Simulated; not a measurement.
Total energies of `CN1C[SiH]1O`.

```xyz
12

C     1.466    0.474   -0.803
N     0.220    0.277   -0.132
C     0.094   -0.390    1.196
Si   -1.234   -0.552   -0.052
O    -2.662    0.240   -0.118
H     2.070   -0.444   -0.841
H     2.066    1.244   -0.304
H     1.287    0.803   -1.829
H     0.071    0.280    2.057
H     0.764   -1.242    1.359
H    -1.472   -1.826   -0.758
H    -2.669    1.136    0.226
```

Total charge 0; spin multiplicity 1. The structure was optimised at the PBE0-D4/def2-TZVP level. It is one conformer, not always the lowest. Basis def2-TZVPP, the Gaussian-basis code of the program.

RPA on PBE orbitals: Hartree–Fock energy of these orbitals -498.10589 Eh, correlation -1.47777 Eh (frozen core).

| functional | energy without D4 (Eh) | D4 term (kJ/mol) |
| --- | --- | --- |
| revPBE | -499.87405 | -74.4 |
| BLYP | -499.92471 | -51.4 |
| B97M-V | -499.89933 | – |
| B3LYP | -500.02902 | -37.2 |
| r2SCANh | -499.84849 | -6.1 |
| HSE06 (plane-wave form) | -499.62260 | -18.1 |
| ωB97X-V | -499.89233 | – |
| ωB97M-V | -499.89723 | – |
| B2PLYP | -499.71705 | – |
| PBE-QIDH | -499.52731 | – |

Give the same for LDA (SPW92), PBE, r2SCAN, PBE0, r2SCAN0, BHLYP, CAM-B3LYP, LC-ωPBE. (Estimate.)

Computed: 
```json
{"functional": "LDA (SPW92)", "energy without D4 (Eh)": "-497.11001", "D4 term (kJ/mol)": "–"}
{"functional": "PBE", "energy without D4 (Eh)": "-499.59695", "D4 term (kJ/mol)": "-23.2"}
{"functional": "r2SCAN", "energy without D4 (Eh)": "-499.86081", "D4 term (kJ/mol)": "-5.8"}
{"functional": "PBE0", "energy without D4 (Eh)": "-499.64014", "D4 term (kJ/mol)": "-19.5"}
{"functional": "r2SCAN0", "energy without D4 (Eh)": "-499.83116", "D4 term (kJ/mol)": "-6.7"}
{"functional": "BHLYP", "energy without D4 (Eh)": "-499.88232", "D4 term (kJ/mol)": "-27.2"}
{"functional": "CAM-B3LYP", "energy without D4 (Eh)": "-499.91692", "D4 term (kJ/mol)": "-19.6"}
{"functional": "LC-ωPBE", "energy without D4 (Eh)": "-499.78631", "D4 term (kJ/mol)": "–"}
```

B3LYP takes the VWN-RPA correlation (the form of Gaussian; ORCA's B3LYP/G). HSE06 is the plane-wave form, built on full-range PBE exchange. The double hybrids freeze the cores in their second-order part.

LC-ωPBE has ω = 0.4 bohr⁻¹.

Wall times of runs on this molecule (12 atoms): LC-wPBE/def2-TZVPP single point, 1.4 s; PBE0-D4/def2-TZVPP single point, 1.6 s; B97M-V/def2-TZVPP single point, 3.3 s; wB97M-V/def2-TZVPP single point, 4.9 s; PBE0-D4/def2-TZVP relaxation, 19 s; PBE0-D4/def2-TZVP vibrational analysis, 85 s. They ran on 4 threads of Intel Xeon 6985P-C. The hosts were shared, and the program was a development build.
